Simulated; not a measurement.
Values are calculated unless marked as measured or tabulated.
Isoelectronic series with 30 electrons, each ion in its NIST ground configuration. Code: a radial shooting solver on a logarithmic mesh with Libxc functionals. Model: scalar-relativistic Kohn-Sham, SCAN, spin-polarised, spherical densities, finite nucleus; meta-GGA in the generalised Kohn-Sham scheme; Fermi nuclear charge, rms radius of each element as measured or else 0.836 A^(1/3) + 0.57 fm. Total energies (hartree) and mean radii <r> (bohr):

ion	configuration	E (hartree)	4s	3d	3p	3s
Yb40+	[Ar] 3d10 4s2	-13048.7707	0.4262	0.1907	0.2114	0.2128
Hg50+	[Ar] 3d10 4s2	-17767.6292	0.3508	0.1602	0.1777	0.1772
At55+	[Ar] 3d10 4s2	-20465.3421	0.3210	0.1482	0.1643	0.1627
Th60+	[Ar] 3d10 4s2	-23408.6686	0.2951	0.1379	0.1525	0.1499
Am65+	[Ar] 3d10 4s2	-26617.9907	0.2721	0.1288	0.1421	0.1383
Fm70+	[Ar] 3d10 4s2	-30118.4840	0.2516	0.1208	0.1329	0.1278
Db75+	[Ar] 3d10 4s2	-33939.0250	0.2330	0.1136	0.1246	0.1182
Ds80+	[Ar] 3d10 4s2	-38118.1234	0.2160	0.1073	0.1171	0.1092

Timing: 8 timed runs behind this took 0.19 to 1.5 s of wall time each (median 0.31 s), on one thread (processor not recorded).
